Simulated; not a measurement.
`O[SiH](Cl)[SiH2][SiH3]` + `CCC(=N)F` → `O[SiH](Cl)[SiH2]F` + `CCC(=N)[SiH3]`  (formal exchange of groups at the Si–Si bond)

Program: an electronic-structure code. Geometries: PBE0-D4/def2-TZVP. ΔE: electronic, gas phase. CCSD(T)/CBS is the MP2 limit (def2-TZVPP, def2-QZVPP) plus CCSD(T) − MP2 in def2-TZVPP, frozen cores. DFT in def2-TZVPP. B3LYP here is the variant with VWN-RPA as its local correlation; programs differ in this. HSE06 is defined as in plane-wave codes. Each species was taken in one conformer, which may not be the lowest.

```
             level  ΔE (kJ/mol)  difference from CCSD(T)/CBS
       LDA (SPW92)        -72.4                         42.8
            PBE-D4        -79.7                         35.5
         revPBE-D4        -84.7                         30.5
           BLYP-D4       -102.4                         12.8
         r2SCAN-D4        -91.0                         24.2
            B97M-V        -91.2                         24.0
           PBE0-D4        -85.8                         29.4
          B3LYP-D4       -105.0                         10.2
        r2SCANh-D4        -92.6                         22.6
        r2SCAN0-D4        -94.8                         20.4
          HSE06-D4        -85.4                         29.8
          BHLYP-D4       -111.7                          3.5
      CAM-B3LYP-D4       -107.0                          8.2
           ωB97X-V        -98.8                         16.4
           ωB97M-V       -105.9                          9.3
          PBE-QIDH       -100.1                         15.1
               PBE        -78.5                         36.7
            revPBE        -78.8                         36.4
            r2SCAN        -90.7                         24.5
              PBE0        -85.0                         30.2
             B3LYP       -103.3                         11.9
           r2SCANh        -92.3                         22.9
             BHLYP       -111.8                          3.4
         CAM-B3LYP       -106.5                          8.7
           LC-ωPBE        -92.3                         22.9
RPA@PBE/def2-TZVPP       -108.8                          6.4
       HF/def2-SVP        -88.0                         27.2
      MP2/def2-SVP        -86.4                         28.8
     CCSD/def2-SVP        -80.1                         35.1
  CCSD(T)/def2-SVP        -77.8                         37.4
     HF/def2-TZVPP       -118.8                         -3.6
    MP2/def2-TZVPP       -119.7                         -4.5
SCS-MP2/def2-TZVPP       -122.3                         -7.1
   CCSD/def2-TZVPP       -111.5                          3.7
CCSD(T)/def2-TZVPP       -108.7                          6.5
     HF/def2-QZVPP       -122.6                         -7.4
    MP2/def2-QZVPP       -124.7                         -9.5
      HF/CBS(def2)       -123.1                         -7.9
     MP2/CBS(def2)       -126.2                        -11.0
    CCSD/CBS(def2)       -118.0                         -2.8
       CCSD(T)/CBS       -115.2                            0
```

Largest T1 diagnostic among the species: 0.013.

At CCSD(T), def2-SVP lies +37.4 kJ/mol from the extrapolated value and def2-TZVPP +6.5 kJ/mol. From PBE to PBE0 (25 % exact exchange), in def2-TZVPP and without D4, ΔE moves by −6.5 kJ/mol.

CCSD(T)/CBS has its own doubt, a few kJ/mol and more with outer-core shells, so smaller differences from it don't rank the levels.

Wall times of runs on species here (9 to 14 atoms): revPBE-D4/def2-TZVPP single point (4 runs), 1.5 to 3.5 s each; BHLYP-D4/def2-TZVPP single point (4 runs), 2.3 to 6 s each; CCSD(T)/def2-SVP single point (4 runs), 2.9 to 10 s each; B3LYP-D4/def2-TZVPP single point (4 runs), 3.4 to 8.5 s each; wB97M-V/def2-TZVPP single point (4 runs), 7.5 to 19 s each; PBE0-D4/def2-TZVP vibrational analysis (4 runs), 93 s to 4.3 min each. They ran on 4 threads of various Arm Neoverse and Intel Xeon processors. The hosts were shared with other jobs. The program was a development build.
